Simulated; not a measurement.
A set of 12 reactions (isomerisation), with CCSD(T)/CBS values in kJ/mol:

```
                                     reaction      ΔE
                  `CN[SiH2]OC` → `OCCN[SiH3]`   128.8
                     `NC=C=C=O` → `C=C1N=C1O`   115.3
`[SiH3]C([SiH3])=[Se]` → `C[SiH]1[SiH2][Se]1`  -228.2
                      `C=C(C)OC` → `C=C(C)CO`   -15.3
                                `BOC` → `CBO`  -102.2
                      `C=C(C)OC` → `CC(C)C=O`   -62.0
                `CN[SiH2]OC` → `CN(C)[SiH2]O`   -28.5
                      `C=NC(C)O` → `CN(C)C=O`   -65.9
`[SiH3]C([SiH3])=[Se]` → `[SiH3][SiH]1C[Se]1`  -110.8
                      `CC=C1CC1` → `C1=CCCC1`  -133.7
                   `CC[Si]OC` → `O[SiH]1CCC1`  -139.4
                     `N=C1CCO1` → `C=C(O)C=N`   -22.5
```

Isolated molecules relaxed with PBE0-D4/def2-TZVP; ΔE leaves out vibrations. CCSD(T)/CBS adds triple-zeta CCSD(T) − MP2 to the extrapolated MP2 energy (def2 sets, frozen cores). DFT in def2-TZVPP. B3LYP here is the variant with VWN-RPA as its local correlation; programs differ in this. For Se outer-core shells are correlated without core-valence functions, which leaves a few kJ/mol of doubt a bond. Scalar relativity is left out up to krypton. Each species was taken in one conformer, which may not be the lowest.

(1) Give the mean, mean absolute and largest difference (level minus CCSD(T)/CBS, kJ/mol) for: PBE-D4, r2SCAN-D4, ωB97X-V, ωB97M-V, B2PLYP, PBE, r2SCAN, PBE0, B3LYP, HF/def2-TZVPP, MP2/def2-TZVPP, HF/def2-QZVPP, SCS-MP2/def2-QZVPP, HF/CBS(def2). (Best estimate.)

The largest T1 diagnostic in the set is 0.019, for `NC=C=C=O` (customary mark 0.02).

CCSD(T)/CBS is a level of theory with its own doubt, and the functionals carry their triple-zeta basis error, so these figures describe this set and don't rank the functionals.

## Answers

(1) The program gave:
| level | mean | mean absolute | largest |
| --- | --- | --- | --- |
| PBE-D4 | -0.1 | 12.5 | -24.1 |
| r2SCAN-D4 | -1.0 | 11.9 | 27.2 |
| ωB97X-V | -1.3 | 8.9 | 22.1 |
| ωB97M-V | 0.5 | 5.1 | 10.8 |
| B2PLYP | 4.9 | 7.4 | 24.3 |
| PBE | 0.1 | 13.2 | 24.7 |
| r2SCAN | -1.0 | 12.1 | 27.4 |
| PBE0 | -4.5 | 12.2 | -35.1 |
| B3LYP | 7.3 | 11.0 | 29.0 |
| HF/def2-TZVPP | 5.3 | 7.6 | 13.0 |
| MP2/def2-TZVPP | -1.7 | 4.9 | -14.7 |
| HF/def2-QZVPP | 5.8 | 8.0 | 13.3 |
| SCS-MP2/def2-QZVPP | 1.8 | 4.6 | 11.3 |
| HF/CBS(def2) | 5.9 | 8.0 | 13.3 |

Wall times of runs on species here (8 to 14 atoms): PBE-D4/def2-TZVPP single point (21 runs), 0.9 to 4.6 s each on 2 to 4 threads, plus one NVIDIA H100 GPU for one of the runs; wB97X-V/def2-TZVPP single point (21 runs), 2.5 to 13 s each on 2 to 4 threads, plus one NVIDIA H100 GPU for one of the runs; MP2/def2-QZVPP single point (21 runs), 3.7 to 38 s each on 2 to 4 threads, plus one NVIDIA H100 GPU for 2 of the runs; PBE0-D4/def2-TZVP vibrational analysis (14 runs), 28 s to 4 min each on 2 to 4 threads, plus one NVIDIA H100 GPU for one of the runs. They ran on various AMD EPYC, Arm Neoverse and Intel Xeon processors (where recorded). Some hosts and some GPUs were shared, so the times are rough. The program was a development build.
